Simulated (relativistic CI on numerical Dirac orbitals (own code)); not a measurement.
## Electric-dipole lines of Mt XII

Method of calculation: Dirac-Coulomb-Breit CI, KLI orbitals optimised for each configuration, a model potential for QED, unscaled Slater integrals (own radial code, finite nucleus).

Configuration list (outside the closed core [Xe] 4f14): 5d10 5f12 6s2 6p6, 5d10 5f13 6s2 6p5, 5d10 5f12 6s2 6p5 6d, 5d10 5f13 6s 6p6, 5d10 5f11 6s2 6p6 6d, 5d10 5f12 6s 6p6 6d, 5d10 5f12 6s2 6p5 7s, 5d10 5f11 6s2 6p6 5g, 5d10 5f11 6s2 6p6 7s, 5d10 5f12 6s2 6p5 6g, 5d10 5f12 6s 6p6 6f, 5d9 5f13 6s2 6p6, 5d10 5f13 6p6 6d, 5d10 5f12 6s2 6p5 8s, 5d10 5f12 6s 6p6 7s, 5d10 5f11 6s2 6p6 8s, 5d10 5f13 6p6 7s, 5d10 5f11 6s2 6p6 9s, 5d10 5f13 6p6 5g, 5d10 5f14 6p6, 5d10 5f14 6p5 6d, 5d10 5f14 6p5 7s, 5d10 5f13 6p6 7p, 5d10 5f14 6p5 7p, 5d10 5f13 6p5 6d 7p, 5d10 5f13 6p5 7s 7p. Double excitations out of closed p, d and f shells are left out; levels of such configurations are missing from the list, as are those of other unlisted configurations, and high levels can miss mixing partners.

| λ vac (Å) | Lower | Upper | A (s⁻¹) | E lower (cm⁻¹) | E upper (cm⁻¹) |
| --- | --- | --- | --- | --- | --- |
| 162.11 | 5d10 5f13 6s2 6p5 3F_2 [6] | 5d10 5f12 6s2 6p5 6d 3F°_3 [395] | 2.99e+10 | 44520 | 661393 |
| 162.16 | 5d10 5f13 6s2 6p5 3F_3 [5] | 5d10 5f12 6s2 6p5 6d 3G°_4 [376] | 2.58e+10 | 36252 | 652924 |
| 162.30 | 5d10 5f13 6s2 6p5 3F_4 [1] | 5d10 5f12 6s2 6p5 6d 3G°_5 [275] | 3.27e+10 | 0 | 616125 |
| 162.53 | 5d10 5f13 6s2 6p5 3F_4 [1] | 5d10 5f12 6s2 6p5 6d 3G°_5 [271] | 1.81e+10 | 0 | 615272 |
| 162.96 | 5d10 5f13 6s2 6p5 3G_5 [3] | 5d10 5f12 6s2 6p5 6d 3H°_6 [279] | 1.74e+10 | 4272 | 617937 |
| 163.24 | 5d10 5f13 6s2 6p5 3F_4 [1] | 5d10 5f12 6s2 6p5 6d 3F°_3 [264] | 1.63e+10 | 0 | 612605 |
| 163.44 | 5d10 5f13 6s2 6p5 3G_5 [3] | 5d10 5f12 6s2 6p5 6d 3G°_5 [275] | 2.49e+10 | 4272 | 616125 |
| 164.92 | 5d10 5f13 6s2 6p5 1D_2 [4] | 5d10 5f12 6s2 6p5 6d 3G°_3 [312] | 1.98e+10 | 20369 | 626739 |
| 165.00 | 5d10 5f13 6s2 6p5 3F_4 [1] | 5d10 5f12 6s2 6p5 6d 3F°_4 [239] | 1.26e+10 | 0 | 606056 |
| 166.39 | 5d10 5f13 6s2 6p5 3G_4 [7] | 5d10 5f12 6s2 6p5 6d 3G°_4 [376] | 3.74e+10 | 51943 | 652924 |
| 166.91 | 5d10 5f13 6s2 6p5 1F_3 [2] | 5d10 5f12 6s2 6p5 6d 3P°_2 [217] | 2.33e+10 | 784 | 599927 |
| 167.26 | 5d10 5f13 6s2 6p5 3F_4 [1] | 5d10 5f12 6s2 6p5 6d 3D°_3 [210] | 3.00e+10 | 0 | 597879 |
| 167.43 | 5d10 5f13 6s2 6p5 3F_2 [6] | 5d10 5f12 6s2 6p5 6d 3D°_1 [352] | 7.64e+10 | 44520 | 641775 |
| 167.66 | 5d10 5f13 6s2 6p5 3F_3 [5] | 5d10 5f12 6s2 6p5 6d 3F°_3 [329] | 2.59e+10 | 36252 | 632684 |
| 167.75 | 5d10 5f13 6s2 6p5 3F_4 [1] | 5d10 5f12 6s2 6p5 6d 3G°_5 [206] | 1.73e+10 | 0 | 596117 |
| 167.75 | 5d10 5f13 6s2 6p5 1F_3 [2] | 5d10 5f12 6s2 6p5 6d 1D°_2 [207] | 4.22e+10 | 784 | 596893 |
| 168.45 | 5d10 5f13 6s2 6p5 3G_5 [3] | 5d10 5f12 6s2 6p5 6d 3H°_6 [211] | 5.81e+10 | 4272 | 597914 |
| 168.51 | 5d10 5f13 6s2 6p5 1F_3 [2] | 5d10 5f12 6s2 6p5 6d 3F°_4 [197] | 3.39e+10 | 784 | 594229 |
| 168.83 | 5d10 5f13 6s2 6p5 3F_4 [1] | 5d10 5f12 6s2 6p5 6d 3F°_4 [191] | 1.40e+10 | 0 | 592307 |
| 169.36 | 5d10 5f13 6s2 6p5 3G_5 [3] | 5d10 5f12 6s2 6p5 6d 3G°_5 [198] | 3.14e+10 | 4272 | 594724 |
| 169.58 | 5d10 5f13 6s2 6p5 3F_2 [6] | 5d10 5f12 6s2 6p5 6d 3G°_3 [331] | 3.36e+10 | 44520 | 634207 |
| 169.62 | 5d10 5f13 6s2 6p5 3G_4 [7] | 5d10 5f12 6s2 6p5 6d 3G°_4 [350] | 6.33e+10 | 51943 | 641502 |
| 170.00 | 5d10 5f13 6s2 6p5 3G_5 [3] | 5d10 5f12 6s2 6p5 6d 3G°_5 [192] | 4.20e+10 | 4272 | 592503 |
| 170.01 | 5d10 5f13 6s2 6p5 3G_4 [7] | 5d10 5f12 6s2 6p5 6d 3H°_5 [348] | 2.31e+10 | 51943 | 640157 |
| 170.24 | 5d10 5f13 6s2 6p5 3D_1 [8] | 5d10 5f12 6s2 6p5 6d 3D°_1 [352] | 6.32e+10 | 54370 | 641775 |
| 170.52 | 5d10 5f13 6s2 6p5 1D_2 [4] | 5d10 5f12 6s2 6p5 6d 3F°_2 [241] | 3.06e+10 | 20369 | 606798 |
| 170.77 | 5d10 5f13 6s2 6p5 3G_5 [3] | 5d10 5f12 6s2 6p5 6d 3G°_5 [181] | 1.36e+10 | 4272 | 589839 |
| 170.83 | 5d10 5f13 6s2 6p5 3F_4 [1] | 5d10 5f12 6s2 6p5 6d 3F°_4 [168] | 3.28e+10 | 0 | 585363 |
| 170.96 | 5d10 5f13 6s2 6p5 3F_4 [1] | 5d10 5f12 6s2 6p5 6d 3G°_5 [165] | 2.78e+10 | 0 | 584923 |
| 171.82 | 5d10 5f13 6s2 6p5 1D_2 [4] | 5d10 5f12 6s2 6p5 6d 1D°_2 [227] | 2.62e+10 | 20369 | 602384 |

Terms are leading LS components. Brackets give the number of a level in order of energy, since labels repeat. The list gives strong lines, with weight on those to low levels, without lines whose two gauges differ by over a factor of 2.5, among the lowest 400 of 4540 levels, so that lines to higher ones, which can be the strongest, are missing. Levels whose partners in the same complex of configurations lie outside the list can be far off, and so can their lines. Rates are taken at the computed energies, electric ones in the length gauge.

At this charge transitions that keep the count of f electrons are usually good to a few per cent. Terms inside the open d or f shell come out 10 to 20 % too wide with unscaled integrals. Levels and lines within the n = 5 or 6 shells can be off by up to 10 % or somewhat more, and those that change n by about 2 %, since core polarisation is missing. Levels that differ in their count of f electrons can be misplaced by several ten thousand cm⁻¹, since the correlation energy of f electrons is missing or only estimated; rates across such gaps can be off by orders of magnitude. The computed lowest level isn't the tabulated ground level, which NIST ASD gives as 5f12 3H6; for such ions that label comes from theory and may be the wrong one.

LS names give the leading component of a level, which can be under half, so a name can repeat, a term be missing and a line seem to break the LS rules.

The run behind this took 5.3 s of wall time on one thread of Intel Xeon 6975P-C (Granite Rapids). The host was shared with other jobs.
